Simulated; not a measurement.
The numbers below are computed, except where a source is named.
Rf2+, 102 electrons, occupied as [Rn] 5f14 7s2.

Code: a radial shooting solver on a logarithmic mesh with Libxc functionals. Model: Dirac Kohn-Sham, PBEsol, spin-unpolarised, spherical densities, finite nucleus; Fermi nuclear charge, rms radius 5.95 fm (estimated from 0.836 A^(1/3) + 0.57 fm).

Energy parts (eV):
| part | energy |
|---|---|
| total | -1053172.60 |
| kinetic | 1396886.51 |
| electron-nucleus | -2816979.92 |
| Hartree | 383143.58 |
| exchange-correlation | -16222.77 |

Orbitals (lengths in bohr, moments of r in powers of bohr; r(max) is where P^2 peaks):
orbital,occ.,eigenvalue (eV),<1/r>,r(max),small-component weight
1s1/2,2,-157091.7,155.7,0.006359,1.71e-01
2s1/2,2,-30834.75,40.67,0.03979,4.13e-02
2p1/2,2,-29928.19,40.86,0.02713,4.17e-02
2p3/2,4,-22740.31,26.31,0.03777,3.32e-02
3s1/2,2,-8090.186,14.52,0.1134,1.44e-02
3p1/2,2,-7659.537,14.48,0.1039,1.44e-02
3p3/2,4,-5951.447,10.61,0.1247,1.19e-02
3d3/2,4,-5274.806,10.51,0.09487,1.18e-02
3d5/2,6,-4957.391,9.847,0.1002,1.12e-02
4s1/2,2,-2217.041,6.222,0.2511,5.48e-03
4p1/2,2,-2012.638,6.125,0.2457,5.40e-03
4p3/2,4,-1540.788,4.801,0.2846,4.42e-03
4d3/2,4,-1219.519,4.631,0.2708,4.20e-03
4d5/2,6,-1137.863,4.395,0.2813,3.98e-03
4f5/2,6,-714.4789,4.168,0.2329,3.63e-03
4f7/2,8,-691.2744,4.079,0.2373,3.54e-03
5s1/2,2,-539.0090,2.847,0.5064,1.97e-03
5p1/2,2,-452.0265,2.738,0.5144,1.86e-03
5p3/2,4,-325.3137,2.223,0.5905,1.48e-03
5d3/2,4,-198.2705,2.007,0.6197,1.24e-03
5d5/2,6,-179.7744,1.909,0.6429,1.16e-03
6s1/2,2,-95.4474,1.193,1.049,4.93e-04
6p1/2,2,-68.2448,1.072,1.125,4.06e-04
6p3/2,4,-47.4166,0.8535,1.339,2.76e-04
5f5/2,6,-37.5824,1.430,0.7356,6.94e-04
5f7/2,8,-34.5841,1.387,0.7514,6.59e-04
7s1/2,2,-20.3357,0.4478,2.546,8.01e-05

The highest occupied level is 7s1/2 at -20.336 eV. The electron density at the nucleus is 1.716e+07 e/bohr^3. The density falls to 0.001 e/bohr^3 at r = 4.25 bohr.

Timing: the run behind this took 0.19 s (wall time) on one thread (processor not recorded).
